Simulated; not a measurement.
Reactions of C₃H₉Ga, SMILES `C[CH2][GaH][CH3]`.

Isolated molecules relaxed with PBE0-D4/def2-TZVP; ΔE leaves out vibrations. CCSD(T)/CBS adds triple-zeta CCSD(T) − MP2 to the extrapolated MP2 energy (def2 sets, frozen cores). This one scheme is used for every species, atoms too. DFT in def2-TZVPP. No spin–orbit coupling; open shells (•) take unrestricted orbitals. Spin–orbit coupling would lower the free atoms: a little for C; clearly for Ga. Bonds to Ga are less sure, by a few kJ/mol each and by 10 to 20 or more in all where they break to atoms, as the def2 sets lack core-valence functions. Scalar relativity is left out up to krypton. Each species was taken in one conformer, which may not be the lowest. Close contacts that the SMILES don't draw, and that count in the energies: S···Ga 2.67 Å in `[CH3][GaH][CH2]S`.

| reaction | CCSD(T)/CBS(def2) (kcal/mol) |
| --- | --- |
| `C[CH2][GaH][CH3]` + `SS` → `[CH3][GaH][S]S` + `CC` | ? |
| `C[CH2][GaH][CH3]` + H₂S → `[CH3][GaH][CH2]S` + CH₄ | -4.2 |
| `C[CH2][GaH][CH3]` + HCl → `[CH3][GaH][Cl]` + `CC` | -37.1 |
| `C[CH2][GaH][CH3]` + `[BH2][AlH2]` → `[CH3][GaH2]` + `CC[BH][AlH2]` | -3.3 |
| `C[CH2][GaH][CH3]` + `N=CF` → `[CH3][GaH][C](=N)F` + `CC` | -5.2 |
| `C[CH2][GaH][CH3]` → `[CH3]`• + `C[CH2][GaH]`• | 82.7 |
| `C[CH2][GaH][CH3]` + HCl → `C[CH2][GaH][Cl]` + CH₄ | ? |
| `C[CH2][GaH][CH3]` → 3 C• + Ga• + 9 H• | ? |
| `C[CH2][GaH][CH3]` + `[CH2]1[AlH][SiH2]1` → `[CH3][Al]1[CH2][SiH2]1` + `[CH3][GaH][CH3]` | -14.3 |
| `C[CH2][GaH][CH3]` + H–F → `[CH3][GaH][F]` + `CC` | -28.9 |

(1) Fill in the missing values. (An estimate is asked.)

Largest T1 diagnostic: 0.014, for `[CH3][GaH][C](=N)F`.

Answers

(1) The calculation gave: `C[CH2][GaH][CH3]` + `SS` → `[CH3][GaH][S]S` + `CC`: -29.5 kcal/mol; `C[CH2][GaH][CH3]` + HCl → `C[CH2][GaH][Cl]` + CH₄: -36.2 kcal/mol; `C[CH2][GaH][CH3]` → 3 C• + Ga• + 9 H•: +1097.6 kcal/mol.

Wall times of runs on species here (2 to 13 atoms): PBE0-D4/def2-TZVPP single point (22 runs), 0.15 to 4.8 s each on 2 to 4 threads; PBE0-D4/def2-TZVP vibrational analysis (21 runs), 1.2 s to 3.8 min each on 2 to 4 threads, plus one NVIDIA H100 GPU for one of the runs. They ran on various AMD EPYC, Arm Neoverse and Intel Xeon processors (where recorded). Some hosts and some GPUs were shared, and the program was a development build.
